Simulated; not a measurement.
Sn XXXVII, configuration [Ne] 3s2 3p2 (the NIST ground configuration).

Calculated with a radial shooting solver on a logarithmic mesh with Libxc functionals: Dirac Kohn-Sham, PBE, spin-unpolarised, spherical densities, point nucleus; open shells fill j = l - 1/2 first.

Energy parts (hartree):
total: -5099.44942
kinetic: 5423.22227
electron-nucleus: -11120.83866
Hartree: 695.19873
exchange-correlation: -97.03176

Orbitals (lengths in bohr, moments of r in powers of bohr; r(max) is where P^2 peaks; r(90%) holds 90 % of the orbital's charge):
orbital  occ.  eigenvalue (hartree)   r(max)      <r^4>  <1/r>  r(90%)
1s1/2       2             -1143.093  0.01877  3.398e-06  53.10  0.0522
2s1/2       2             -234.8691   0.1055  0.0005472  12.50   0.190
2p1/2       2             -225.2010  0.08118  0.0003487  12.44   0.170
2p3/2       4             -216.4775  0.08560  0.0004065  11.60   0.177
3s1/2       2             -91.86186   0.2854    0.01556  5.018   0.437
3p1/2       2             -88.41789   0.2691    0.01366  4.956   0.425
3p3/2       0             -86.25596   0.2771    0.01507  4.739   0.435

The highest occupied level is 3p1/2 at -2406.0 eV. The density falls to 0.001 e/bohr^3 at r = 0.82 bohr.

Cost: the calculation behind this took 0.08 s (wall time) on one thread (processor not recorded).
